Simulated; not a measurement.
The same substitution along the group F, Cl, Br.

Calculated with an electronic-structure code (gas phase, PBE0-D4/def2-TZVP geometries, no zero-point term in ΔE). CCSD(T)/CBS adds triple-zeta CCSD(T) − MP2 to the extrapolated MP2 energy (def2 sets, frozen cores). Functionals use def2-TZVPP. B3LYP here is the variant with VWN-RPA as its local correlation; programs differ in this. def2 core potentials past Kr. For Br, Sn outer-core shells are correlated without core-valence functions, which leaves a few kJ/mol of doubt a bond. Scalar relativity is left out up to krypton. One conformer a species, not always the lowest.

| reaction | B3LYP-D4 (kJ/mol) | ωB97X-V (kJ/mol) | HF/CBS(def2) (kJ/mol) | r2SCAN-D4 (kJ/mol) | CCSD(T)/CBS(def2) (kJ/mol) |
| --- | --- | --- | --- | --- | --- |
| `C[CH2][Sn][F]` + `OC1NCS1` → `CN1CSC1O` + `[CH3][Sn][F]` | -22 | -23 | -23 | -24 | -21 |
| `C[CH2][Sn][Cl]` + `OC1NCS1` → `CN1CSC1O` + `[CH3][Sn][Cl]` | -22 | -23 | -23 | -24 | -20 |
| `C[CH2][Sn][Br]` + `OC1NCS1` → `CN1CSC1O` + `[CH3][Sn][Br]` | -22 | -23 | -23 | -24 | -19 |

Largest T1 diagnostic: 0.015, for `[CH3][Sn][F]`.

Wall times of runs on species here: PBE0-D4/def2-TZVP vibrational analysis (7 runs), 33 s to 2 min each. They ran on 2 to 4 threads of various Arm Neoverse and Intel Xeon processors (where recorded). Some shared hosts; development build.
